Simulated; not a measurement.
C6H15NbO3S⁺, that is NbS(OEt)3 with one electron fewer. The state is a doublet with charge 1. Geometry PBE-D4/def2-SVP, that of the neutral singlet.

```
atom   x (Å)   y (Å)   z (Å)
 Nb1   0.036  -0.058   0.262
  S2  -0.120   0.341  -1.881
  O3   1.849   0.059   0.777
  C4   3.200   0.241   0.392
  C5   3.397   1.509  -0.426
  H6   3.811   0.272   1.323
  H7   3.532  -0.652  -0.186
  H8   4.461   1.618  -0.720
  H9   2.779   1.478  -1.347
 H10   3.105   2.405   0.160
 O11  -0.624  -1.791   0.619
 C12  -1.258  -2.970   0.157
 C13  -0.617  -3.507  -1.114
 H14  -1.202  -3.722   0.977
 H15  -2.338  -2.753  -0.012
 H16  -1.146  -4.420  -1.457
 H17  -0.661  -2.750  -1.924
 H18   0.447  -3.768  -0.940
 O19  -0.983   1.226   1.200
 C20  -1.781   2.397   1.158
 C21  -2.927   2.274   0.164
 H22  -2.167   2.575   2.187
 H23  -1.131   3.264   0.898
 H24  -3.524   3.208   0.147
 H25  -2.538   2.086  -0.857
 H26  -3.600   1.437   0.441
```

In the def2 sets Nb takes a core potential; there is no spin–orbit coupling. B3LYP takes the VWN-RPA correlation. Single mean-field runs in def2-TZVP are fitted with def2-universal-jkfit. At PBE-D4/def2-TZVP the gap within one spin of the charge 1 doublet nearly closes, so an electron or hole may be smeared out by delocalisation error.

Question: Estimate the α-spin orbital energies around the gap (eV) with PBE-D4/def2-TZVP, B3LYP-D4/def2-TZVP, PBE0-D4/def2-TZVP.

Answer: 
| orbital | PBE-D4/def2-TZVP | B3LYP-D4/def2-TZVP | PBE0-D4/def2-TZVP |
| --- | --- | --- | --- |
| HOMO−5 | -11.62 | -13.07 | -13.32 |
| HOMO−4 | -11.50 | -12.79 | -13.08 |
| HOMO−3 | -11.37 | -12.77 | -13.00 |
| HOMO−2 | -11.17 | -12.33 | -12.52 |
| HOMO−1 | -11.02 | -12.17 | -12.37 |
| HOMO | -10.86 | -12.06 | -12.27 |
| LUMO | -7.07 | -6.85 | -6.75 |
| LUMO+1 | -6.90 | -6.63 | -6.51 |
| LUMO+2 | -5.70 | -5.37 | -5.20 |
| LUMO+3 | -5.64 | -5.21 | -5.02 |
| LUMO+4 | -5.55 | -5.20 | -5.00 |
| LUMO+5 | -4.08 | -3.69 | -3.46 |
| β HOMO | -10.74 | -11.95 | -12.18 |
| β LUMO | -10.74 | -10.59 | -10.37 |

Wall times with 26 atoms in the input: PBE-D4/def2-TZVP single point, 8.5 s; B3LYP-D4/def2-TZVP single point, 17 s; PBE0-D4/def2-TZVP single point, 17 s. They ran on one NVIDIA H100 GPU, with 2 threads of AMD EPYC 7R13. Launch command: `dft run in.yaml --threads 2 --pin off --events-out ev --progress --plain --max-ram 32768MiB --backend cuda --devices 0, --max-vram 18GiB`. The times give a sense of scale, and aren't a controlled comparison. The hosts and some GPUs were shared, and the program was a development build.
